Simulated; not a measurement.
Gas-phase electronic energies from the program, PBE0-D4/def2-TZVP geometries. CBS: MP2 limit from def2 TZ/QZ plus the TZ coupled-cluster correction, frozen cores. This one scheme is used for every species. DFT in def2-TZVPP. B3LYP here is the variant with VWN-RPA as its local correlation; programs differ in this. HSE06 is defined as in plane-wave codes.

`C[SiH]1[SiH2]CS1` + H₂ → `C1[SiH2][SiH2]S1` + CH₄  (hydrogenolysis of the Si–C bond)

| level | ΔE (kJ/mol) | difference from CCSD(T)/CBS |
| --- | --- | --- |
| LDA (SPW92) | -19.5 | 2.2 |
| PBE-D4 | -19.2 | 2.5 |
| revPBE-D4 | -15.3 | 6.4 |
| BLYP-D4 | -21.4 | 0.3 |
| r2SCAN-D4 | -20.6 | 1.1 |
| B97M-V | -27.9 | -6.2 |
| PBE0-D4 | -22.0 | -0.3 |
| B3LYP-D4 | -24.4 | -2.7 |
| r2SCANh-D4 | -21.5 | 0.2 |
| r2SCAN0-D4 | -22.8 | -1.1 |
| BHLYP-D4 | -28.4 | -6.7 |
| CAM-B3LYP-D4 | -27.1 | -5.4 |
| ωB97M-V | -22.0 | -0.3 |
| B2PLYP | -28.8 | -7.1 |
| PBE-QIDH | -24.0 | -2.3 |
| PBE | -25.6 | -3.9 |
| BLYP | -34.0 | -12.3 |
| r2SCAN | -22.6 | -0.9 |
| PBE0 | -27.8 | -6.1 |
| B3LYP | -34.5 | -12.8 |
| r2SCANh | -23.6 | -1.9 |
| r2SCAN0 | -25.1 | -3.4 |
| HSE06 | -27.7 | -6.0 |
| BHLYP | -37.0 | -15.3 |
| CAM-B3LYP | -33.2 | -11.5 |
| RPA@PBE/def2-TZVPP | -26.3 | -4.6 |
| HF/def2-SVP | -52.6 | -30.9 |
| MP2/def2-SVP | -29.5 | -7.8 |
| CCSD/def2-SVP | -39.2 | -17.5 |
| CCSD(T)/def2-SVP | -36.1 | -14.4 |
| MP2/def2-TZVPP | -17.9 | 3.8 |
| SCS-MP2/def2-TZVPP | -24.5 | -2.8 |
| CCSD/def2-TZVPP | -28.5 | -6.8 |
| CCSD(T)/def2-TZVPP | -24.1 | -2.4 |
| HF/def2-QZVPP | -46.3 | -24.6 |
| MP2/def2-QZVPP | -16.4 | 5.3 |
| SCS-MP2/def2-QZVPP | -23.0 | -1.3 |
| HF/CBS(def2) | -46.3 | -24.6 |
| MP2/CBS(def2) | -15.4 | 6.3 |
| CCSD/CBS(def2) | -26.1 | -4.4 |
| CCSD(T)/CBS | -21.7 | 0 |

Largest T1 diagnostic among the species: 0.013.

Leaving LDA and LC-ωPBE aside and taking each functional with its dispersion term where it has one, the values spread over 13.5 kJ/mol, from B2PLYP to revPBE-D4. LDA lies +6.1 kJ/mol from PBE without D4. The D4 term adds +10.1 kJ/mol with B3LYP and +5.8 kJ/mol with PBE0; it sums over pairs of atoms, weighted by their polarisabilities, and B3LYP, whose exchange is more repulsive, gets the larger term.

CCSD(T)/CBS has its own doubt, a few kJ/mol and more with outer-core shells, so smaller differences from it don't rank the levels.

Wall-clock times of runs on species here (2 to 13 atoms): revPBE-D4/def2-TZVPP single point (4 runs), 0.1 to 2.5 s each on 2 to 4 threads; PBE0-D4/def2-TZVPP single point (4 runs), 0.05 to 4.1 s each on 2 to 4 threads; r2SCAN0-D4/def2-TZVPP single point (4 runs), 0.15 to 4.8 s each on 2 to 4 threads; CCSD(T)/def2-QZVPP single point (2 runs), 0.15 to 4.8 s each on 2 threads; wB97M-V/def2-TZVPP single point (4 runs), 0.15 to 11 s each on 2 to 4 threads; CCSD(T)/def2-TZVPP single point (4 runs), 0.1 s to 3.5 min each on 2 to 4 threads. They ran on AMD EPYC 9B45 or Intel Xeon 6975P-C (where recorded). Some hosts were shared, so the times are rough. The program was a development build.
